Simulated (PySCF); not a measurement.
p-xylene (C8H10), singlet, at a GFN2-xTB geometry; MP2/STO-3G (PySCF).

A correct input:

Here is a job for PySCF.
```python
from pyscf import gto, scf, mp

mol = gto.Mole()
mol.atom = '''
    C     2.90010343    0.10407050    0.07787277
    C     1.40316491    0.03832036    0.03106845
    C     0.69680774    0.62920730   -1.00842597
    C    -0.68465728    0.58487718   -1.04300050
    C    -1.40253119   -0.05177108   -0.03913414
    C    -2.90108119   -0.08331770   -0.06542841
    C    -0.69623188   -0.64142983    1.00109676
    C     0.68523148   -0.59706443    1.03569245
    H     3.31899475    0.12674528   -0.92572707
    H     3.21787642    1.01005545    0.59561790
    H     3.30982381   -0.74990579    0.61248457
    H     1.23551140    1.12768548   -1.80226716
    H    -1.21364435    1.04918714   -1.86364012
    H    -3.27853436   -0.98551728    0.41076665
    H    -3.30198950    0.77524528    0.47493309
    H    -3.27255782   -0.04106511   -1.08678823
    H    -1.23473299   -1.14420713    1.79236000
    H     1.21441655   -1.06557715    1.85381189
'''
mol.basis = 'sto-3g'
mol.verbose = 4
mol.build()

mf = scf.RHF(mol)
mf.kernel()

pt = mp.MP2(mf)
pt.kernel()
print('E(MP2) = %.10f' % pt.e_tot)
```

It converges to -305.50941 Eh.

Edit:
```diff
-    C    -0.69623188   -0.64142983    1.00109676
+C    -0,69623188   -0.64142983    1.00109676
```

Task: Predict the outcome of the edited job.

Result: A coordinate of atom 7 has a decimal comma. The run doesn't converge: `SCF not converged.`.

Edit:
```diff
 mf = scf.RHF(mol)
+mf.max_cycle = 3
 mf.kernel()
```

Task: What happens when this is run?

Result: max_cycle is too small for the SCF. The run doesn't converge: `SCF not converged.`.

Edit:
```diff
 mol.basis = 'sto-3g'
+mol.charge = 1
 mol.build()
```

Task: What does the program do after this edit?

Result: The charge was typed as 1. The program stops before any SCF cycle: `RuntimeError: Electron number 57 and spin 0 are not consistent`.

Edit:
```diff
-    H    -1.23473299   -1.14420713    1.79236000
+H    -0.77700705   -0.71684642    1.11978625
```

Task: What does the program do after this edit?

Result: Atom 17 was placed far too close to atom 7. The run ends without an error, but with the wrong result: -295.30208 Eh against -305.50941 Eh for the correct input (10.21 Eh). Signs: nuclear repulsion 361.58 Eh in place of 342.36 Eh; MP2 correlation energy -0.4419 Eh in place of -0.4508 Eh.
